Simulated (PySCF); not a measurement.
Isomers of C4H8Si, mass 84.040 u with the commonest isotopes. The calculation used CAM-B3LYP/def2-SVPD in PySCF (dipole) on a GFN2-xTB geometry, gas phase. One conformer each, none proved a minimum here; rigid rotors.

Question: Order these by rotational constant B, smallest first.
A. `[SiH3:1][CH2:2][C:3]1=[CH:4][CH2:5]1` with Si1–C2–C3–C4 -102°
B. `[CH2:1]=[CH:2][SiH:3]1[CH2:4][CH2:5]1` with C1–C2–Si3–C4 -26°
C. `[CH:1]#[C:2][SiH2:3][CH2:4][CH3:5]` with C2–Si3–C4–C5 59°
D. `CC#C[SiH2]C`

Answer: D (1540 MHz), A (2084 MHz), C (2475 MHz), B (2700 MHz).

Question: Order these by rotational constant A, smallest first.
A. `[CH2:1]=[CH:2][SiH:3]1[CH2:4][CH2:5]1` with C1–C2–Si3–C4 -26°
B. `[CH:1]#[C:2][SiH2:3][CH2:4][CH3:5]` with C2–Si3–C4–C5 59°
C. `CC#C[SiH2]C`
D. `[SiH3:1][CH2:2][C:3]1=[CH:4][CH2:5]1` with Si1–C2–C3–C4 -102°

Answer: B (5969 MHz), A (7653 MHz), D (9796 MHz), C (11777 MHz).

Question: Order these by radius of gyration √(Σ m r²/M), smallest first.
A. `[CH2:1]=[CH:2][SiH:3]1[CH2:4][CH2:5]1` with C1–C2–Si3–C4 -26°
B. `[SiH3:1][CH2:2][C:3]1=[CH:4][CH2:5]1` with Si1–C2–C3–C4 -102°
C. `CC#C[SiH2]C`
D. `[CH2:1]=[CH:2][C@H:3]1[CH2:4][SiH2:5]1` with C1–C2–C3–C4 -22°

Answer: D (1.636 Å), A (1.665 Å), B (1.808 Å), C (2.084 Å).

| SMILES | point group | Ia (u·Å²) | Ib (u·Å²) | Ic (u·Å²) | κ | μa (D) | μb (D) | μc (D) |
| --- | --- | --- | --- | --- | --- | --- | --- | --- |
| C=C[SiH]1CC1 | – | 66.04 | 187.15 | 212.61 | -0.88 | 0.65 | 0.01 | 0.00 |
| CC#C[SiH2]C | – | 42.91 | 328.11 | 358.87 | -0.97 | 0.91 | 0.68 | 0.00 |
| [SiH3]CC1=CC1 | C1 | 51.59 | 242.51 | 255.07 | -0.97 | 0.53 | 0.68 | 0.05 |
| C=C[C@H]1C[SiH2]1 | C1 | 65.01 | 187.16 | 197.78 | -0.94 | 0.84 | 0.03 | 0.27 |
| C#C[SiH2]CC | C1 | 84.67 | 204.15 | 264.98 | -0.72 | 0.43 | 0.40 | 0.21 |

Run times: 5 timed runs behind this (TDDFT CAM-B3LYP/def2-SVPD; inputs of 13 atoms) took 18 to 29 s of wall time each (median 21 s), on one thread of various Arm Neoverse and Intel Xeon processors. The hosts were shared with other jobs, which can slow a run.
